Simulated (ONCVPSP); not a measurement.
# Fr (Z = 87): one change to an ONCV potential, before and after

ONCVPSP 4.0.1 input, shortened (lines: element, Z, core and valence counts, functional; n l f; lmax; l rc ep ncon nbas qcut; lloc lpopt rc5 dvloc0; l nproj debl; icmod fcfact rcfact), LDA (Perdew-Wang 92), scalar-relativistic:

```
  Fr 87.00   14    2  -001012      upf
    1    0    2.00
    2    0    2.00
    2    1    6.00
    3    0    2.00
    3    1    6.00
    3    2   10.00
    4    0    2.00
    4    1    6.00
    4    2   10.00
    4    3   14.00
    5    0    2.00
    5    1    6.00
    5    2   10.00
    6    0    2.00
    6    1    6.00
    7    0    1.00
    2
    0    4.00    0.00    4    8    1.30
    1    3.35    0.00    3    8    5.00
    2    3.95    0.03    4    8    2.10
    4    5    2.45    0.00
    0    2    2.80
    1    2    1.40
    2    1    0.50
    3    4.00    1.25
```

In the d channel the program set the typed energies aside and used 0.050 Ha.

All-electron outer shells of the reference configuration (LDA (PZ), scalar-relativistic, ld1.x):

| shell | level (eV) | outermost node (bohr) | outermost maximum (bohr) |
| --- | --- | --- | --- |
| 6p | -12.34 | 1.01 | 1.93 |
| 7s | -2.34 | 2.12 | 4.52 |

Change: core correction Teter function, fcfact 4, rcfact 1.98.

Cutoffs: the cutoffs (Ha) at which the residual kinetic energy of the hardest occupied pseudo-wave falls to 1 and 0.1 mHa per electron; they do not see the model core or the augmentation charge, which bear on the density cutoff. Errors are all-electron minus pseudo energies relative to the spin-unpolarised reference configuration.

Problem. Predict the effect on cutoff, ghosts and configuration errors.

Solution. The potential gets neither clearly harder nor softer (4.4 Ha and 7.2 Ha → 4.4 Ha and 7.2 Ha); of the 3 tests that both files solve, the error grows in 3 and shrinks in 0 by more than 15 % and 0.3 meV (median size 0.6 → 23.1 meV); neither file shows a bound ghost. A model core, the more so a compact one, raises the density cutoff, which this test does not measure.

```tsv
quantity	base	changed
cutoff, loose	4.4 Ha	4.4 Ha
cutoff, tight	7.2 Ha	7.2 Ha
bound ghosts	none	none
GHOST(+) flags under 300 eV	s at 10.7 eV, s at 85.8 eV	s at 10.7 eV, s at 85.8 eV
tests with a reliable result	3 of 4	3 of 4
error for 6p6 7s0, meV [ΔE 4.19 eV]	+0.9	-44
error for 6p6 7s0.5, meV [ΔE 1.63 eV]	+0.6	-5.7
error for 6p6 7s0 7p1, meV [ΔE 1.73 eV]	-0.1	-23
s: phases at 4.05 bohr within 0.05 rad from the reference energy up to (Ha; the scan ends near 5)	0.2	0.2
p: phases at 3.41 bohr within 0.05 rad from the reference energy up to (Ha; the scan ends near 5)	2.7	2.7
d: phases at 4.00 bohr within 0.05 rad from the reference energy up to (Ha; the scan ends near 5)	0.8	0.8
rms error of d²Exc/dni dnj with the model core, mHa	1.65	2.93
```

Base: The cutoffs count occupied waves only; projector 2 of the s channel, the hardest unoccupied one, needs 14 Ha at the loose tolerance. Changed file: The cutoffs count occupied waves only; projector 2 of the s channel, the hardest unoccupied one, needs 14 Ha at the loose tolerance.

Timing: two timed runs behind this took 6 s of wall time each, on one thread (processor not recorded).
